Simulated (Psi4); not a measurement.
The Psi4 input:
```
memory 2 GB

molecule mol {
0 2
  C    -0.022051   -0.684734    0.841151
  C    -0.008266    0.634910    0.883504
  C     0.002013   -0.841773   -0.653042
  C     0.018743    0.708253   -0.634532
  H    -0.012904    1.395506    1.636918
  H    -0.886901   -1.293610   -1.086114
  H     0.895190   -1.313212   -1.055354
  H     0.928429    1.145819   -1.043477
  H    -0.866448    1.165562   -1.074458
}

set basis 6-31g*
set reference uks

energy('b3lyp')
print_variables()
```

Problem. Predict the dipole moment from B3LYP/6-31G* in Psi4.

Solution. 1.30 D

Problem. Give the total energy at the level B3LYP/6-31G*.

Solution. -155.2862 Eh

Problem. Give the number of basis functions at the level B3LYP/6-31G*.

Solution. 70

Problem. What is the computed nuclear repulsion energy (B3LYP/6-31G*)?

Solution. 106.5764 Eh

Problem. What is the computed <S^2> (B3LYP/6-31G*)?

Solution. 0.758

These values belong to the state on which the SCF converged, which isn't shown to be the lowest.
